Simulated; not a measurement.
Reactions of CH5B2Cl, SMILES `BCBCl`.

Calculated with an electronic-structure code (gas phase, PBE0-D4/def2-TZVP geometries, no zero-point term in ΔE). CCSD(T)/CBS adds triple-zeta CCSD(T) − MP2 to the extrapolated MP2 energy (def2 sets, frozen cores). This one scheme is used for every species. Elements past krypton have def2 core potentials. For As, In, Se outer-core shells are correlated without core-valence functions, which leaves a few kJ/mol of doubt a bond. Scalar relativity is left out up to krypton. Each species was taken in one conformer, which may not be the lowest. Close contacts that the SMILES don't draw, and that count in the energies: O···B 1.66 Å in `BC(O)O`; O···B 1.70 Å in `BC(O)OBCl`; O···B 1.68 Å in `BCO`.

(1) Order these by ΔE at CCSD(T)/CBS, lowest first. (Estimate.)
A. `BCBCl` + `OC[AsH2]` → `B[AsH]CO` + `CBCl`
B. `BCBCl` + `BC(O)O` → `BC(O)OBCl` + `BC`
C. `BCBCl` + `CB(O)F` → `CB(F)BCl` + `BCO`
D. `BCBCl` + `CC[SeH]` → `B[Se]CC` + `CBCl`
E. `BCBCl` + `F[SiH3]` → `BCB[SiH2]F` + HCl
F. `BCBCl` + `[OH][InH][SH]` → `BCBS` + `[OH][InH][Cl]`
G. `BCBCl` + `NC1CO1` → `NBCl` + `BCC1CO1`
H. `BCBCl` + `C#CCC(C)=O` → `BCBCC#C` + `CC(=O)Cl`

Largest T1 diagnostic: 0.016, for `[OH][InH][SH]`.

Results:

(1) G (-1.27 eV), B (-1.08 eV), D (-0.91 eV), F (-0.27 eV), A (-0.13 eV), H (+0.90 eV), E (+1.26 eV), C (+3.12 eV).

Wall-clock times of runs on species here (2 to 14 atoms): PBE0-D4/def2-TZVP relaxation (24 runs), 0.65 s to 5.4 min each; PBE0-D4/def2-TZVP vibrational analysis (21 runs), 1.5 s to 5.5 min each. They ran on 2 to 4 threads of various AMD EPYC, Arm Neoverse and Intel Xeon processors (where recorded). Some hosts were shared, so the times are rough. The program was a development build.
